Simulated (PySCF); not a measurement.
Species: C2H11OPSi2.
SMILES: `C(OC)[Si@@H]([SiH3])P`

Torsions of this conformer, `[CH3:1][O:2][CH2:3][Si@@H:4]([SiH3:5])[PH2:6]`: C1–O2–C3–Si4 180°, O2–C3–Si4–Si5 46°, H–P6–Si4–C3 80°, H–P6–Si4–C3 174°.

The closed-shell ground state was solved at several levels (PySCF, density fitting, gas phase, non-relativistic). One conformer (not necessarily the lowest) at the PBE0-D3(BJ)/def2-SVP geometry, without solvent, vibrations or thermal averaging.

| level | basis functions | HOMO (eV) | LUMO (eV) | gap (eV) | dipole (D) |
| --- | --- | --- | --- | --- | --- |
| PBE0/pcSseg-1 | 178 | -7.53 | 0.01 | 7.54 | 1.68 |
| CAM-B3LYP/def2-SVPD | 223 | -8.74 | 0.86 | 9.60 | 1.59 |

Question: What might KT2/pcSseg-1 (178 basis functions) give for the same quantities?

Answer: HOMO -6.24 eV, LUMO -0.90 eV, gap 5.34 eV, dipole 1.54 D.

Question: Over all these levels, which gives the widest orbital gap and which the narrowest?

Answer: CAM-B3LYP/def2-SVPD (range-separated hybrid) has the widest, 9.60 eV, and KT2/pcSseg-1 (GGA) the narrowest, 5.34 eV. Functional and basis both differ between the two, so the spread mixes both effects.

Question: How far do the dipole and the HOMO energy spread over the levels?

Answer: The dipole runs from 1.54 to 1.68 D (mean 1.60 D) and the HOMO from -8.74 to -6.24 eV.

Wall-clock times with 17 atoms in the input: PBE0/pcSseg-1 NMR shielding, 22 s; KT2/pcSseg-1 NMR shielding, 32 s; TDDFT CAM-B3LYP/def2-SVPD, 4.2 min. They ran on one thread (processor not recorded). The times give a sense of scale, and aren't a controlled comparison.
